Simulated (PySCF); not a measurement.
HIn, singlet, at a GFN2-xTB geometry (such geometries of metal compounds can be far from the true shape) (core potentials on In).

The PySCF input:
```python
from pyscf import gto, scf

mol = gto.Mole()
mol.atom = '''
    In   -0.00000000   -0.00000000   -0.03940380
    H     0.00000000    0.00000000    1.93078643
'''
mol.basis = 'def2-svp'
mol.ecp = {'In': 'def2-svp'}
mol.verbose = 4
mol.build()

mf = scf.RHF(mol)
mf.kernel()
```

Task: What is the computed nuclear repulsion energy (HF/def2-SVP (PySCF))?

Result: 5.6404 Eh

Task: What HOMO-LUMO gap does HF/def2-SVP give?

Result: 8.27 eV

Task: Give the HOMO energy at the level HF/def2-SVP.

Result: -7.67 eV

Task: Give the dipole moment at the level HF/def2-SVP.

Result: 0.97 D

Task: Estimate the number of basis functions that HF/def2-SVP returns for this input.

Result: 31

Task: What is the computed Mulliken (on the basis functions themselves) charges in atom order (HF/def2-SVP)?

Result: In1 0.30, H2 -0.30
